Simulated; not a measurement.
Born–Oppenheimer molecular dynamics of GeH6O (8 atoms, charge 0, multiplicity 1). It starts at the highest image of a converged band. Of that band: Beside the main top the profile has a ripple of under 15 meV (maxima at images 3, 7), which may be a very shallow well or noise. Neighbouring images differ by up to 1.9 eV, so the band resolves the path poorly. A vibrational analysis at the climbing image gives one clearly imaginary mode, 1427i cm⁻¹: a first-order saddle point.

All numbers below come from RKS BLYP-D4/def2-mTZVP.

```
ensemble                      : NVE (velocity Verlet)
time step                     : 0.5 fs
steps asked                   : 200
starting velocities drawn for : 300 K
seed                          : 4908
```

First frame:

```xyz
8
Properties=species:S:1:pos:R:3
Ge -0.150 -0.010 -0.207
H -0.174 -0.971 1.526
H 1.143 0.717 0.215
H -0.877 0.868 -1.283
H 0.044 -1.407 -0.849
O -1.731 0.446 1.091
H -2.610 0.139 0.773
H -1.111 -0.411 1.620
```

Q: How far do the bonds stretch over the last three quarters of this one trajectory? (Pairs bonded in most of those frames.)

A: 
| bond | mean (Å) | spread (Å) | shortest | longest |
| --- | --- | --- | --- | --- |
| Ge1–H2 | 1.569 | 0.078 | 1.44 | 1.68 |
| Ge1–H3 | 1.563 | 0.034 | 1.50 | 1.63 |
| Ge1–H4 | 1.552 | 0.024 | 1.50 | 1.59 |
| Ge1–H5 | 1.562 | 0.018 | 1.53 | 1.61 |
| O6–H7 | 0.986 | 0.035 | 0.93 | 1.05 |
| O6–H8 | 0.987 | 0.036 | 0.92 | 1.05 |

Mean temperature of the second half: 2444 K. The conserved energy stayed within 0.29 meV per atom of its start (net change -0.2 meV per atom), so the integration is sound. The kinetic energy rose, since the run started high on the potential surface and went downhill. It ends in pieces (GeH4 + H2O), so much of that is their flight and rotation, not heat. A run of 0.1 ps of so small a system gives no equilibrium averages. The orbitals stay closed-shell, which can raise the energy where a bond breaks towards radicals; this wasn't checked here.

Run time: 5.8 min on 1 thread of Arm Neoverse V1 (shared host), peak memory 0.14 GiB.
